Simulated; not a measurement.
Results of a calculation; reference values are marked as such.
Co2+, 25 electrons, occupied as [Ar] 3d6 4d1 (not the ground configuration). Code: a radial shooting solver on a logarithmic mesh with Libxc functionals. Model: non-relativistic Kohn-Sham, RPBE, spin-polarised, spherical densities, point nucleus; open shells are filled with parallel spins first.

Normalised radial functions P(r) = r R(r), r in bohr:

```
   r/bohr * 3p down, o 3d up, + 3d down (the largest magnitude, 1.2, reaches the edge; | marks zero, & curves that meet)
 0.002848                             &
 0.003263                             &
 0.003769                             &
 0.004318                             &
 0.004987                             &
 0.005713                             &
 0.006598                             &
 0.007559                             &
  0.00873                             &
     0.01                             &
  0.01155                             &*
  0.01323                             &*
  0.01528                             &*
  0.01751                             &*
  0.02022                             & *
  0.02317                             & *
  0.02676                             & *
  0.03065                             &  *
   0.0354                             &   *
  0.04088                             &    *
  0.04684                             &     *
   0.0541                             &      *
  0.06198                             |&      *
  0.07157                             |&        *
    0.082                             |&         *
   0.0947                             | &         *
   0.1085                             | &          *
   0.1253                             |  &          *
   0.1436                             |   &         *
   0.1658                             |    +o      *
   0.1899                             |      &   *
   0.2194                             |       *&
   0.2513                             |    *     &
   0.2903                            *|            &
   0.3325                       *     |              +o
    0.384                 *           |                 &
     0.44           *                 |                   &
   0.5081      *                      |                    +o
   0.5822   *                         |                     +o
   0.6723  *                          |                      &
   0.7765   *                         |                     &
   0.8896     *                       |                    &
    1.027         *                   |                  &
    1.177             *               |                &
    1.359                  *          |             &
    1.557                     *       |          o+
    1.799                        *    |       o+
    2.061                          *  |     o+
     2.38                            *|   o+
    2.726                            *|  &
    3.149                             *o+
    3.607                             *&
    4.166                             &
    4.773                             &
    5.512                             &
    6.315                             &
    7.294                             &
    8.356                             &
     9.65                             &
    11.06                             &
    12.77                             &
```

3p down: eigenvalue -92.321 eV, 1 radial node at r = 0.285 bohr, <r> = 0.813 bohr, 90 % of the charge inside 1.25 bohr. 3d up: eigenvalue -39.376 eV, 0 radial nodes, <r> = 0.930 bohr, 90 % of the charge inside 1.56 bohr. 3d down: eigenvalue -34.747 eV, 0 radial nodes, <r> = 0.965 bohr, 90 % of the charge inside 1.64 bohr.

Timing: the run behind this needed 0.19 s of wall time on one thread (processor not recorded).
